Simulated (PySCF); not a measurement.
Geometry:
| atom | x (Å) | y (Å) | z (Å) |
| --- | --- | --- | --- |
| Zr1 | 0.060 | 0.182 | -0.330 |
| C2 | 0.974 | -1.228 | -1.783 |
| C3 | -1.844 | 0.931 | -1.197 |
| C4 | 1.435 | 1.907 | -0.091 |
| O5 | -0.248 | -0.700 | 1.367 |
| Si6 | -0.530 | -1.462 | 2.816 |
| H7 | 2.055 | -1.366 | -1.596 |
| H8 | 0.867 | -0.829 | -2.810 |
| H9 | 0.506 | -2.228 | -1.769 |
| H10 | -2.153 | 1.887 | -0.735 |
| H11 | -2.684 | 0.223 | -1.082 |
| H12 | -1.715 | 1.116 | -2.280 |
| H13 | 1.177 | 2.690 | -0.830 |
| H14 | 1.410 | 2.376 | 0.909 |
| H15 | 2.480 | 1.602 | -0.288 |
| H16 | 0.762 | -1.920 | 3.409 |
| H17 | -1.195 | -0.519 | 3.764 |
| H18 | -1.415 | -2.646 | 2.603 |

Geometry: PBE0-D3(BJ)/def2-SVP; GIAO shifts from PySCF, gas phase, scalar relativity only through the core potential, averaged over equivalent atoms.

At wB97X-D/pcSseg-1 (def2-TZVP on Zr) (192 basis functions, 41 s wall time on 1 thread of an Arm Neoverse V2, shared host):
```
                           atoms  δ (ppm)
                        C2/C3/C4     36.2
                              O5    241.6
                             Si6    -38.2
                     H16/H17/H18     5.08
H7/H8/H9/H10/H11/H12/H13/H14/H15     0.68
```

Referencing at the same level of theory: 13C (184.54 ppm) and 29Si (352.93 ppm) and 1H (31.38 ppm) vs TMS; 17O (333.19 ppm) vs H2O.

Q: Predict the values at PBE0/pcSseg-1 (def2-TZVP on Zr) on the same geometry.

A: 
```
                           atoms  δ at PBE0/pcSseg-1 (def2-TZVP on Zr)  change
                        C2/C3/C4                                  38.0    +1.8
                              O5                                 253.9   +12.3
                             Si6                                 -37.0    +1.2
                     H16/H17/H18                                  5.20   +0.12
H7/H8/H9/H10/H11/H12/H13/H14/H15                                  0.74   +0.06
```

Chemical shifts δ = σref − σ; 13C (184.41 ppm) and 29Si (351.99 ppm) and 1H (31.27 ppm) against TMS; 17O (334.56 ppm) against H2O, all at this level.

The largest change is at O5 (oxygen bonded to Si, Zr). Cost: 192 basis functions, 35 s wall time on 1 thread of an Arm Neoverse V2, shared host.

Zr is described by an effective core potential, so it has no shielding of its own here; spin–orbit effects on the atoms bonded to it, which can be large, are absent, and the values of these neighbours are rough. Experimental scales use liquid or dissolved standards, which lie at an offset from isolated H2O (liquid H2O: subtract about 36 ppm).
